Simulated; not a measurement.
Species: Th87+. Configuration: [He] 2s1.

All-electron calculation, Dirac Kohn-Sham, BLYP, spin-unpolarised, spherical densities, finite nucleus; Fermi nuclear charge, rms radius 5.7848 fm. Program: a radial shooting solver on a logarithmic mesh with Libxc functionals.

Energy parts (eV):
total: -280340.47
kinetic: 371509.20
electron-nucleus: -654899.09
Hartree: 5230.53
exchange-correlation: -2181.10

Orbitals (lengths in bohr, moments of r in powers of bohr; r(90%) holds 90 % of the orbital's charge):
| orbital | occ. | eigenvalue (eV) | r(90%) |
|---|---|---|---|
| 1s1/2 | 2 | -122343.8 | 0.0259 |
| 2s1/2 | 1 | -30998.08 | 0.0883 |

The highest occupied level is 2s1/2 at -30998 eV. The density falls to 0.001 e/bohr^3 at r = 0.22 bohr. The electron density at the nucleus is 4.604e+06 e/bohr^3.

The calculation behind this took 0.02 s on one thread (processor not recorded).
